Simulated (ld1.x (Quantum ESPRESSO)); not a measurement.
# francium (Fr): one change to an RRKJ potential, before and after

francium (Fr), norm-conserving RRKJ (Kleinman–Bylander form), made with ld1.x (Quantum ESPRESSO) 7.5 (LDA (PZ), scalar-relativistic). Core [Xe] 4f14 5d10, reference 6s2 6p6 6d0 7s0 7p0 (charge +1). Waves: 6s (bound): rc 2.80 bohr; 6p (bound): rc 3.25 bohr; 6d (bound, empty): rc 3.60 bohr. Local part: the d channel. Core correction: none. rho0 = 0.001.

All-electron outer shells of the reference configuration (LDA (PZ), scalar-relativistic, ld1.x):

| shell | level (eV) | outermost node (bohr) | outermost maximum (bohr) |
| --- | --- | --- | --- |
| 5d | -63.07 | 0.47 | 0.91 |
| 6s | -34.05 | 0.88 | 1.58 |
| 6p | -17.61 | 1.01 | 1.93 |
| 7s | -6.00 | 2.09 | 4.04 |
| 6d | -4.15 | 1.28 | 3.23 |
| 7p | -3.26 | 2.69 | 5.46 |

Change: all radii scaled by about 1.24 (s 3.48, p 4.04, d 4.46 bohr).

Cutoffs: the cutoffs (Ry, on a coarse ladder) from which the occupation-weighted sum of valence levels, in a spherical-Bessel basis at the reference potential, stays within 10 and 1 mRy of its value at 400 Ry; they do not see the model core or the augmentation charge, which bear on the density cutoff. Errors are all-electron minus pseudo energies relative to the spin-unpolarised reference configuration.

Question: What does the change do?

Answer: The potential gets softer (18 Ry and 21 Ry → 12 Ry and 15 Ry); the number of tests that count goes from 9 to 0; neither file shows a bound ghost at the reference potential, the only one tested. A larger radius leaves more room for a smooth pseudo-wave, so fewer plane waves are needed.

| quantity | base | changed |
| --- | --- | --- |
| cutoff, loose | 18 Ry | 12 Ry |
| cutoff, tight | 21 Ry | 15 Ry |
| loose cutoff by channel (10 mRy a level) | s 15 Ry, p 6 Ry | s 12 Ry, p 6 Ry |
| bound ghosts | none | none |
| tests counted (converged, no solver errors) | 9 of 9 | 0 of 9 |

Changed file: Tests not counted: all (the test run did not reproduce the reference configuration, from which every error is measured).

Cost: of two timed runs behind this, the shorter took 3.3 s of wall time and the longer 9.4 s, on one thread (processor not recorded).
